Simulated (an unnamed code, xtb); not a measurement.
# C4H9NSi2: 8 structures ranked

8 gas-phase structures of C4H9NSi2, from a drawn sample of its isomers (lower ones may exist). Each was relaxed with GFN2-xTB; where two conformers were screened, the lower at r2SCAN-D4/def2-SVP//GFN2-xTB is listed:

A. `C=C(C#N)C[SiH2][SiH3]`, a singlet
B. `C[SiH2]/C(C#N)=C\[SiH3]`, a singlet
C. `N#C[C@H]1C[SiH2]C[SiH2]1`, a singlet
D. `C#C[Si@@H]1N[SiH2][C@H]1C`, a singlet
E. `C=CC#C[SiH2]N[SiH3]`, a singlet
F. `N#C[C@H]1CC[SiH2][SiH2]1`, a singlet
G. `C#C[Si@@H]1NCC[SiH2]1`, a singlet
H. `C#CC(=C)N([SiH3])[SiH3]`, a singlet

Task: Estimate their order in r2SCAN-D4/def2-SVP//GFN2-xTB energy at these geometries, lowest first.

Result: Calculated order at r2SCAN-D4/def2-SVP//GFN2-xTB: C (0.0), F (9.2), D (12.5), E (26.0), B (26.1), G (28.7), A (31.3), H (46.8) kcal/mol. Less than 1 kcal/mol parts E and B, so the order within that pair means little.

Energies above the lowest of each column, in kcal/mol; the last columns are at r2SCAN-D4/def2-SVP geometries and were run for some of them only (a dash: not run or not comparable):

```tsv
structure	GFN2-xTB	HF/STO-3G	r2SCAN-D4/def2-SVP//GFN2-xTB	r2SCAN-D4/def2-SVP	CCSD(T)/def2-SVP + ΔMP2/def2-TZVPP
C	7.4	0.0	0.0	0.0	0.0
F	8.4	7.7	9.2	8.9	11.7
D	16.7	43.7	12.5	10.1	4.3
E	6.2	73.1	26.0	–	–
B	25.5	44.3	26.1	–	–
G	24.0	44.1	28.7	–	–
A	27.0	54.2	31.3	–	–
H	0.0	91.5	46.8	–	–
```

CCSD(T)/def2-SVP + ΔMP2/def2-TZVPP puts C lowest of those it was run on; GFN2-xTB picks H. CCSD(T)/def2-SVP + ΔMP2/def2-TZVPP orders those it was run on as C (0.0), D (4.3), F (11.7) kcal/mol. Flexible structures stand in one conformer each, not always the lowest. Frequencies (GFN2-xTB) were run for C, D, F alone. The ΔMP2 step shifts differences by up to 11.8 kcal/mol, which makes them less sure. ΔMP2 is the change of the MP2 energy from the smaller to the larger basis.

Over these structures GFN2-xTB departs from r2SCAN-D4/def2-SVP//GFN2-xTB by 12.6 kcal/mol on average once a common shift is removed. The r2SCAN-D4/def2-SVP//GFN2-xTB energy: about 3.2 s on a shared host (unnamed code, xtb 6.7.1).

Hardware for the timed runs behind this: 2 threads of Intel Xeon at 2.7 GHz. The machines were shared with other jobs.
